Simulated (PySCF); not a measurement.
# Electron correlation in Ts (tennessine, neutral)

Starting occupation: [Rn] 5f14 6d10 7s2 7p5, 7p1/2 with m_j = +1/2, 7p3/2 with m_j = -3/2, -1/2, +1/2, +3/2. Calculation: PySCF 2.14, in dyall-v2z (26s23p17d10f, 250 functions); X2C-1e with screened-nucleus spin-orbit coupling, Gaussian nucleus. Frozen: [Xe] 4f14 5d10 5f14; 25 electrons correlated; the 216 highest virtual spinors left out.

MP2 pair energies summed by pair of shells (mhartree):

| pair | energy | share (%) |
| --- | --- | --- |
| 6d3/2-6d5/2 | -109.94 | 18.1 |
| 6d5/2-6d5/2 | -73.98 | 12.2 |
| 6d5/2-7p3/2 | -42.22 | 6.9 |
| 6d5/2-7s1/2 | -37.06 | 6.1 |
| 6d3/2-6d3/2 | -33.97 | 5.6 |
| 7p3/2-7p3/2 | -32.75 | 5.4 |
| 6d5/2-6p3/2 | -31.95 | 5.2 |
| 6d3/2-7p3/2 | -27.74 | 4.6 |
| 6d3/2-7s1/2 | -25.85 | 4.2 |
| 6d3/2-6p3/2 | -24.56 | 4.0 |
| 7p3/2-7s1/2 | -19.22 | 3.2 |
| 6d5/2-6p1/2 | -14.40 | 2.4 |
| 6d5/2-7p1/2 | -12.05 | 2.0 |
| 6p3/2-6p3/2 | -11.78 | 1.9 |
| 6d3/2-6p1/2 | -11.64 | 1.9 |
| 7p1/2-7p3/2 | -11.00 | 1.8 |
| 6p1/2-6p3/2 | -10.56 | 1.7 |
| 6p3/2-7s1/2 | -9.63 | 1.6 |
| 6d5/2-6s1/2 | -9.52 | 1.6 |
| 6p3/2-6s1/2 | -9.00 | 1.5 |
| 6d3/2-7p1/2 | -8.77 | 1.4 |
| 6d3/2-6s1/2 | -6.97 | 1.1 |
| 7p1/2-7s1/2 | -4.77 | 0.8 |
| 6p3/2-7p3/2 | -4.73 | 0.8 |
| 6p1/2-6s1/2 | -4.09 | 0.7 |
| 7s1/2-7s1/2 | -3.85 | 0.6 |
| 6p3/2-7p1/2 | -3.51 | 0.6 |
| 6p1/2-7s1/2 | -2.80 | 0.5 |
| 6p1/2-6p1/2 | -2.70 | 0.4 |
| 6s1/2-6s1/2 | -2.10 | 0.3 |

Total MP2 correlation energy: -608.63 mhartree.

This basis was not built for core-valence correlation, so the inner-shell part is incomplete.

Run time: the PySCF run behind this took 5.2 s (wall time) on 4 threads of Arm Neoverse V1. The host was shared with other jobs. Work shared with other runs, such as the integrals, isn't counted.
